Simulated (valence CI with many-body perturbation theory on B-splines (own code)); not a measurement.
Questions on Sg C

Level of theory: relativistic CI+MBPT: five valence electrons over a frozen Dirac-Fock core [He], radial functions for each j: 9 s, 9 p, 8 d, 6 f, 3 g, 1 h, with the one-electron correlation potential Σ1 (screened to all orders), the two-electron term Σ2, the three-electron term Σ3, Breit, model QED; selected single and double excitations, second order for the rest (own B-spline code, finite nucleus).

No measured spectrum was set against this ion. As an estimate, large intervals hold to a few tenths of a per cent, small ones and those within an open d or f shell to about a per cent. Among the levels kept, up to 1500 cm⁻¹ of a level comes from second order outside the variational space, and about a tenth of that is noise between levels of different J, which matters for small intervals.

Levels are named by their leading jj configuration (3d3/2^4 stands for four electrons in 3d with j = 3/2), which in mixed levels can hold well under half, so a name can repeat and another be missing.

Rates and lifetimes use the calculated energies. Strong lines usually hold to 10 to 20 %, long lifetimes can be off by a factor of two.

(1) What is the ground level?

(2) What is the ionisation energy?

(3) Name the longest-lived excited levels whose lifetime is computed, and their main decay.

(4) What are the static dipole polarisabilities of the lowest levels?

(5) Among levels below 2159.0 Ry, which E1 lines absorb most strongly from the ground level?

(6) Where does the other parity begin?

(7) How well does LS coupling describe the low levels?

## Answers

(1) (2s^2 2p1/2^2 2p3/2) J=3/2, composition 50 % 2s²2p³ ²P° + 28 % 2s²2p³ ²D° + 23 % 2s²2p³ ⁴S°, g = 1.261.

(2) 36063 eV; NIST lists 36100 ± 500 eV (theoretical).

(3) (2s^2 2p1/2 2p3/2^2) J=5/2 at 603.6 Ry lives 1.15 ps, mostly by M1 to (2s^2 2p1/2^2 2p3/2) J=3/2.

(4) (2s^2 2p1/2^2 2p3/2) J=3/2 7.10e-06 (tensor 9.4e-07) bohr³, of which the core gives 3.20e-08.

(5) to (2s^2 2p1/2^2 3d5/2) J=5/2 at 0.06000 nm, f = 0.531; to (2s^2 2p1/2 2p3/2 3d3/2) J=5/2 at 0.04361 nm, f = 0.408; to (2s 2p1/2^2 2p3/2^2) J=3/2 at 0.1378 nm, f = 0.272.

(6) At (2s 2p1/2^2 2p3/2^2) J=5/2, 647.7 Ry.

(7) Among the lowest 20 levels the leading LS term, summed over configurations, holds 63 % on average. For single configurations the figures are 63 % in LS and 100 % in jj coupling. Terms mix most in the J = 3/2 level at 1470.6 Ry, where the leading one holds 36 %.

Timing: the run behind this needed 2.8 min on one thread of Intel Xeon Platinum 8581C (Emerald Rapids). The host was shared, so the time is rough.
